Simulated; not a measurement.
Task: Charge is removed step by step from the 6s down level of Fr, starting from [Xe] 4f14 5d10 6s(up 1, down 1) 6p6 7s1. Method: scalar-relativistic Kohn-Sham, PBEsol, spin-polarised, spherical densities, finite nucleus; open shells are filled with parallel spins first (spin-orbit coupling, left out, can overturn this in heavy ions); Fermi nuclear charge, rms radius 5.6951 fm; computed with a radial shooting solver on a logarithmic mesh with Libxc functionals. At the starting occupation the eigenvalue is -28.418 eV. Estimate the energy to remove one whole electron from this level, the eigenvalue at the end, and how far E(n) bends from a straight line.

Result: Delta-SCF 33.079 eV; final eigenvalue -37.965 eV; the deviation from the straight line is -1.195 eV at 0.5 electron removed, the largest on the grid computed. Slater's transition state (half an electron removed) gives 33.044 eV. Integrating minus the eigenvalue over the occupation (Janak's theorem) gives 33.092 eV. In this scalar-relativistic scheme the density is built from large components alone, so the theorem holds only approximately. The mean slope of the eigenvalue, de/dn, is 9.55 eV per electron.

Timing: 9 timed runs behind this needed 0.32 to 0.33 s of wall time each (median 0.32 s), on one thread (processor not recorded).
